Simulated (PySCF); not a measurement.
Species: CH9NOSi2.
Numbering: `[CH3:1][N:2]([SiH3:3])[SiH2:4][OH:5]` (hydrogens: H6, H7, H8 on C1; H9, H10, H11 on Si3; H12, H13 on Si4; H14 on O5)

Cartesian coordinates in Å at the GFN2-xTB level; atoms count from 1:
```
atom  x, y, z in Å
C1    -1.0513   -1.3186    0.2407
N2    -0.1844   -0.1679    0.3959
Si3   -0.9864    1.3468    0.6609
Si4    1.4508   -0.3763   -0.1565
O5     2.3721    0.8973    0.2313
H6    -1.4638   -1.3782   -0.7709
H7    -1.8830   -1.2637    0.9430
H8    -0.4952   -2.2357    0.4303
H9    -1.7523    1.7800   -0.5157
H10   -1.9024    1.1255    1.7866
H11    0.0337    2.3327    1.0057
H12    1.5887   -0.4013   -1.6088
H13    1.9237   -1.5984    0.5018
H14    2.3492    1.2573    1.1135
```

Method: PySCF 2.14.0, density-fitted response routines, TDDFT wB97X-D/def2-SVPD, vertical, gas phase, core orbitals frozen in the response.

Transition dipole moments from the ground state, in atomic units and in the frame of the coordinates above (overall signs are arbitrary), for the states with f of 0.002 or more among the lowest 8:

```json
{"state": "S1", "E (eV)": "6.312", "μx": "-0.080", "μy": "0.013", "μz": "0.097"}
{"state": "S2", "E (eV)": "6.544", "μx": "-0.165", "μy": "-0.009", "μz": "0.084"}
{"state": "S4", "E (eV)": "7.317", "μx": "0.213", "μy": "-0.213", "μz": "0.416"}
{"state": "S5", "E (eV)": "7.763", "μx": "-0.218", "μy": "0.278", "μz": "0.199"}
{"state": "S6", "E (eV)": "7.845", "μx": "0.077", "μy": "-0.074", "μz": "-0.231"}
{"state": "S7", "E (eV)": "7.957", "μx": "-0.084", "μy": "-0.027", "μz": "0.141"}
{"state": "S8", "E (eV)": "8.062", "μx": "-0.047", "μy": "-0.101", "μz": "0.049"}
```

Work out the oscillator strengths.

f = (2/3) ΔE |μ|² with ΔE in hartree (27.2114 eV).

```
state  |μ|² (au)  |μ| (D)      f
   S1      0.016     0.32  0.002
   S2      0.035     0.47  0.006
   S4      0.264     1.31  0.047
   S5      0.164     1.03  0.031
   S6      0.065     0.65  0.012
   S7      0.028     0.42  0.005
   S8      0.015     0.31  0.003
```

What angle do the transition dipoles of S4 and S6 make?

|cos θ| = |μa·μb| / (|μa| |μb|) = 0.49, so θ ≈ 61° (taken between 0 and 90°, since the signs are arbitrary).

What peak molar absorption coefficient would the strongest computed level give as a lone Gaussian band 0.3 eV wide at half height?

ε(max) = 2.175×10⁸ f / FWHM, with the width in cm⁻¹. S4: 2.175×10⁸ × 0.0473 / 2420 ≈ 4300 L mol⁻¹ cm⁻¹.

One conformer stands for the species.

Without π bonds the low states may be Rydberg-like; a valence basis with one diffuse set may place them up to an eV too high.

The TDDFT wB97X-D/def2-SVPD run behind this (14 atoms in its input) took 25 s of wall time on one thread of Arm Neoverse V1, with a peak memory of 0.81 GiB. The host was shared, so the time is rough.
